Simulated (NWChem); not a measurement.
|  | SMILES | formula | geometry optimised at |
|---|---|---|---|
| A | [NH]=[Zr]([OH])[Cl] | ZrNH2OCl | PBE0/def2-SVP |
| B | [Cl][SbH][Cl] | SbHCl2 | PBE-D3(BJ)/def2-SVP |
| C | CC[SiH](O)F | C2H7FOSi | PBE0/def2-SVP |
| D | [I][Be][SH] | BeHSI | PBE0/def2-SVP |

Problem. Rank by dipole moment, lowest first, as NWChem gives it at LDA (Slater exchange, PW92)/def2-SVP; def2 core potentials past Kr. Flexible species stand in one conformer each, which need not be the lowest.

Solution. D (0.99 D), B (2.65 D), C (3.10 D), A (3.51 D)
